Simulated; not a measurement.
C$_{3}$H$_{9}$BS, SMILES `CC(C)BS`. Total charge 0; spin multiplicity 1.

Cartesian coordinates in Å:
```
C 1.526 0.056 -0.206
C 0.060 -0.258 0.099
C -0.377 0.434 1.394
B -0.854 0.227 -1.077
S -1.983 -0.789 -1.998
H 1.674 1.130 -0.350
H 2.169 -0.260 0.622
H 1.874 -0.451 -1.109
H -0.038 -1.342 0.242
H -0.298 1.521 1.303
H -1.412 0.197 1.656
H 0.259 0.124 2.229
H -0.847 1.374 -1.422
H -1.752 -1.964 -1.384
```

What are the harmonic wavenumbers in cm⁻¹ at PBE0-D4/def2-TZVP (finite differences of forces, unscaled)? (An estimate is asked.)

The program gave: 29, 204, 213, 252, 260, 300, 416, 517, 697, 845, 857, 885, 925, 936, 983, 1083, 1108, 1128, 1196, 1324, 1336, 1386, 1407, 1479, 1482, 1495, 1502, 2608, 2684, 3026, 3034, 3035, 3104, 3105, 3115, 3117.

Is this a minimum?

Yes, all 36 modes are real.

Give the ideal-gas thermochemistry at 298.15 K and 1 bar (rigid rotor, harmonic oscillator; point group C1, symmetry number 1).

Zero-point energy 305.5 kJ/mol; H(298) − E = 327.1 kJ/mol; entropy 352.2 J/(mol·K), of which translation 164.7, rotation 113.0, vibration 74.6; G(298) − E = 222.0 kJ/mol. Modes under 100 cm⁻¹ are hindered rotations or soft bends, so the harmonic entropy is rough.

Wall-clock times of runs on this molecule (14 atoms): PBE0-D4/def2-TZVP relaxation, 27 s; PBE0-D4/def2-TZVP vibrational analysis, 3.7 min. They ran on 4 threads of Arm Neoverse V1. The hosts were shared with other jobs. The program was a development build.
